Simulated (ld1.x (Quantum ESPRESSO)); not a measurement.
**Configuration tests for terbium (Tb) (TM)**

ld1.x (Quantum ESPRESSO) 7.5 input, shortened:

```
&input
   title='Tb', zed=65., rel=1, dft='PZ', iswitch=3,
   config='[Xe] 4f8 5d1 6s2 6p0'
 /
 &inputp
   pseudotype=2, tm=.true., lloc=1,
   nlcc=.true., new_core_ps=.true., rcore=1.70
 /
3
5S  1  0   2.00   0.00  1.75  1.75  0.0
5D  3  2   1.00   0.00  2.55  2.55  0.0
5P  2  1   6.00   0.00  2.65  2.65  0.0
 &test
   configts(1)='5s2 5p6 5d1 6s2 6p0'
 /
```

Occupied shells without a wave of their own: 6s. They enter only through the test configuration that unscreens the potential, and ld1.x also counts them in the model core charge.

Energies are relative to the spin-unpolarised reference configuration 5s2 5p6 5d1 6s2 6p0; without spin polarisation the order of configurations can differ from experiment. Not all tests gave a result: 1 of 9 tests not solved or not reliable. Left out of the table: 5s2 5p6 5d1 6s0 6p1 (solver errors, printed error -932 eV).

ld1.x takes every shell without a wave as core, so the model core holds the 6s electrons as well and exchange and correlation see them twice. This cancels in the reference configuration, but the file is broken for other ones, and its errors say nothing about a proper core correction.

| valence configuration | charge | ΔE all-electron (eV) | error AE − PS (meV) |
| --- | --- | --- | --- |
| 5s2 5p6 5d1 6s1 6p0 | +1 | 6.954 | -159 |
| 5s2 5p6 5d1 6s0 6p0 | +2 | 19.498 | -675 |
| 5s2 5p6 5d0 6s0 6p0 | +3 | 39.597 | -1190 |
| 5s2 5p6 5d1 6s1.5 6p0 | +0.5 | 2.809 | -47 |
| 5s2 5p6 5d1 6s1 6p1 | 0 | 3.034 | +73 |
| 5s2 5p6 5d0 6s2 6p1 | 0 | 1.823 | +135 |

These tests converged, but a pseudo level misses the all-electron one widely, so the file describes the atom poorly there or has found another state: 5s2 5p6 5d1 6s1 6p0: empty 6p by 3.8 eV; 5s2 5p6 5d1 6s0 6p0: empty 6p by 5.2 eV; 5s2 5p6 5d0 6s0 6p0: empty 6p by 7.0 eV; 5s2 5p6 5d1 6s1.5 6p0: empty 6p by 2.5 eV.

Note: ghost state, extra bound levels that the all-electron valence spectrum of the same l lacks: s at -3478.2 eV. A true bound ghost makes a file unfit for plane-wave use.

The run behind this took 2.6 s of wall time on one thread (processor not recorded).
